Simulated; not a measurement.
One start relaxed at several levels (unnamed code in def2-TZVP with def2 ECPs; the program runs unrestricted): BiBr2, multiplicity 2.

```xyz
3

Bi     1.0061     0.5004     0.3485
Br    -0.8078     1.1643    -1.4204
Br    -0.1982    -1.6646     1.0719
```
Charge 0, spin multiplicity 2.

Bonds are judged by distance (1.2 times the sum of covalent radii, 1.32 for bridging hydrogen, 1.5 where pieces are held stiffly; atoms across a flat four-ring of two O, N, S or halogen bridges, and doubly bridged s-block atoms, are not joined).

The multiplicity alone is fixed; the levels may sit in different spatial states.

```csv
level,first stationary point,lowering from it (kcal/mol),final structure,point group,Bi–Br bonds (Å),lowest mode (cm⁻¹),"rough cost (core-s, shared machine)"
r2SCAN,minimum,0.0,"same bonds, bent, 100°",C2v,2.591,69,200
B3LYP (VWN5),minimum,0.0,"same bonds, bent, 101°",C2v,2.615,66,200
PBE0,minimum,0.0,"same bonds, bent, 100°",C2v,2.582,68,200
```

No other multiplicity that converged ends lower. At the end point <S²> = 0.75. Spin–orbit coupling is left out, which matters for heavy atoms.
